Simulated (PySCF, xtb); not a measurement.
C2H5ClO2Si, SMILES ClC([SiH](O)O)=C. The values are those of a single conformer.

Harmonic wavenumbers (cm⁻¹) from GFN2-xTB run with xtb 6.7.1 at its own minimum, in rising order: 34, 109, 166, 185, 257, 279, 324, 327, 411, 547, 687, 691, 707, 776, 797, 817, 892, 901, 950, 1080, 1376, 1665, 2286, 3090, 3138, 3667, 3688.

Q: What does PBE0-D3(BJ)/def2-SVP run with PySCF give at its own minimum? (The exact figures need the calculation; the answer reports its results.)

A: 53, 92, 123, 155, 195, 267, 327, 347, 467, 573, 727, 750, 775, 794, 828, 860, 925, 948, 977, 1115, 1378, 1694, 2246, 3163, 3274, 3938, 3942. Paired by order, the mean absolute difference is 55 cm⁻¹ and the zero-point energies are 42.7 and 44.2 kcal/mol.
